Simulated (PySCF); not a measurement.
# Adding and removing an electron: AlAt

RHF; Al def2-SVPD, At def2-SVPD with ECP60; scalar-relativistic core potentials (PySCF 2.14). Neutral (RHF): singlet (closed shell), Re = 2.680 Å, ωe = 277 cm⁻¹, De = 2.58 eV, HOMO -8.52 eV, LUMO 0.57 eV.

AlAt⁺ (UHF): doublet (σ ↑), Re = 2.514 Å, ωe = 319 cm⁻¹. The energies at the minima are -503.23964 hartree for AlAt and -502.95511 for AlAt⁺.

Question: Work out the adiabatic ionisation energy, without and with harmonic zero-point energies (1 hartree = 27.2114 eV, 1 eV = 8065.5 cm⁻¹), and the change of the bond length.

Answer: At HF: 0.28453 hartree = 7.742 eV between the minima; the zero-point term (319.0 − 277.0)/2 cm⁻¹ = +0.003 eV makes it 7.745 eV. Re changes by -16.6 pm against the neutral. Minus the HOMO energy is 8.52 eV, +0.78 eV from the value between the minima; Hartree–Fock orbital energies leave out relaxation and correlation. The electron leaves a σ orbital, and the shorter bond of the ion fits an antibonding orbital, or a change in how ionic the bond is.

AlAt⁻ (UHF): doublet (π ↑), Re = 3.070 Å, ωe = 133 cm⁻¹. The energies at the minima are -503.23964 hartree for AlAt and -503.24800 for AlAt⁻.

Question: Work out the adiabatic electron affinity, without and with harmonic zero-point energies (1 hartree = 27.2114 eV, 1 eV = 8065.5 cm⁻¹), and the change of the bond length.

Answer: At HF: 0.00836 hartree = 0.227 eV between the minima; the zero-point term (277.0 − 133.0)/2 cm⁻¹ = +0.009 eV makes it 0.236 eV. Re changes by +39.0 pm against the neutral. The electron enters a π orbital, and the ion is left as a loose complex of an ion and an atom.

Spin–orbit coupling is left out, which matters for elements this heavy, above all for dissociation energies. Where the molecule has an RHF reference, its open-shell atoms are computed with UHF. Hartree–Fock leaves out correlation, which carries a large part of most bond energies and some tenths to 1 eV of ionisation energies. States were picked by a PBE0 search and need not be the measured ground states.

Neutral and ion stand on different kinds of reference determinant, which adds to the error of the difference.
